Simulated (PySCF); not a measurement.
In vacuum, rapidly exchanging positions averaged, single conformer, no relativistic terms. GFN2-xTB structure; shielding tensors at PBE0/pcSseg-1 (GIAO); PySCF 2.14.

δ = σ(ref) − σ, references computed at the same level: $^{1}$H (σ = 31.72 ppm) and $^{13}$C (σ = 186.93 ppm) vs TMS. Shifts are as computed. Against solution values, carbons near 30 ppm lie about +3 ppm off and those near 130 ppm about +5 ppm; carbons on Cl a further +6 ppm. Of 1211 compounds with measured shifts, 218 miss one by over three times the rms of a fit or turn the order of signals round; such compounds aren't used in these exercises. Carbons bonded to Cl come out too deshielded. OH and NH positions are gas-phase values without hydrogen bonding to other molecules.

(1) Order these molecules by the shift of their most deshielded carbon, lowest δ first.
A. O=C(C[SiH3])CC[SiH3]
B. CC1=C[C@@H]2C=C[C@@]1(F)[C@@H]2Cl
C. C[C@@H]1CN1
D. C1CNC1

(2) Order these molecules by the shift of their most shielded carbon, lowest δ first.
A. C1CNC1
B. CC(=O)CC([SiH3])[SiH3]
C. O=C(C[SiH3])CC[SiH3]
D. CC1=C[C@@H]2C=C[C@@]1(F)[C@@H]2Cl

(3) How many $^{13}$C and $^{1}$H signals does each give (equivalence by symmetry and fast rotation, but not about amide C–N or C=N bonds)? `C1CNC1`, `[SiH3]O[SiH2]C1CCC1`, `C[C@@H]1CN1`, `CC(=O)CC([SiH3])[SiH3]`, `O=C(C[SiH3])CC[SiH3]`, `CC1=C[C@@H]2C=C[C@@]1(F)[C@@H]2Cl`

Answers

(1) C (26.3 ppm, aziridine ring carbon), D (50.6 ppm, sp3 CH2 bonded to N), B (160.1 ppm, fully substituted alkene carbon), A (221.1 ppm, ketone carbonyl carbon).

(2) B (-3.0 ppm, sp3 CH bonded to 2 Si), C (7.3 ppm, sp3 CH2 bonded to Si), D (16.6 ppm, allylic methyl carbon), A (21.4 ppm, sp3 CH2 in a ring).

(3) C1CNC1: 2 C, 3 H; [SiH3]O[SiH2]C1CCC1: 3 C, 7 H; C[C@@H]1CN1: 3 C, 5 H; CC(=O)CC([SiH3])[SiH3]: 4 C, 4 H; O=C(C[SiH3])CC[SiH3]: 4 C, 5 H; CC1=C[C@@H]2C=C[C@@]1(F)[C@@H]2Cl: 8 C, 6 H.

Cost: 6 timed runs behind this (PBE0/pcSseg-1 NMR shielding; inputs of 11 to 19 atoms) needed 5.8 to 72 s of wall time each (median 46 s), on one thread of various Arm Neoverse and Intel Xeon processors (where recorded). Some hosts were shared with other jobs, which can slow a run.
